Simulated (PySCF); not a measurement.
Electronic absorption of C6H8Si

Species: C6H8Si.
SMILES: `C#C[SiH]1CC=CC1`

Computed with TDDFT B3LYP/def2-SVPD, vertical, gas phase, core orbitals frozen in the response in PySCF 2.14.0, density-fitted response routines. Geometry: PBE0-D3(BJ)/def2-SVP; no solvent, vibrations or thermal averaging.

```csv
state,E (eV),E (hartree),f,|μ| (D),symmetry,"main configurations (H = HOMO, L = LUMO)"
S1,5.86,0.2155,0.0003,0.12,–,H→L (97%)
S2,5.92,0.2175,0.0009,0.20,–,H→L+1 (98%)
S3,5.93,0.2178,0.0000,0.02,–,"H-2→L (53%), H-1→L+1 (38%)"
S4,6.08,0.2235,0.0005,0.15,–,"H-1→L+1 (51%), H-2→L (40%)"
S5,6.09,0.2238,0.010,0.66,A′,"H-1→L (51%), H-2→L+1 (41%)"
S6,6.62,0.2434,0.0029,0.34,A′,"H→L+3 (89%), H→L+4 (8%)"
```

The lowest singlet comes at 211 nm (566 kJ/mol) in the ultraviolet; it is dark (f under 0.0005); its leading configuration is HOMO→LUMO (97%). The strongest level in the table is S5 at 6.09 eV (204 nm, f = 0.010). S2/S3 and S4/S5 lie within about 0.01 eV of each other in each set. Löwdin shares by element: HOMO carbon 83% or more (atoms not listed hold the other 17%); LUMO carbon 57% or more, silicon 17%, hydrogen 6% or more (atoms not listed hold the other 20%). The listed states span 0.76 eV, and the widest gap between neighbours is 0.53 eV (S5 to S6). The oscillator strengths of these states sum to 0.015; summed over the whole spectrum of an exact calculation they would give the number of electrons, 58 (Thomas–Reiche–Kuhn). Of the 6 states listed, 1 reaches f = 0.01 and 2 stay under 0.0005. Symmetry labels in Cs follow from the direction of the transition dipole and are given only for states with f of 0.002 or more. The window holds the lowest 6 singlets.

Cost: the TDDFT B3LYP/def2-SVPD run behind this (15 atoms in its input) took 45 s (wall time) on one thread (processor not recorded).
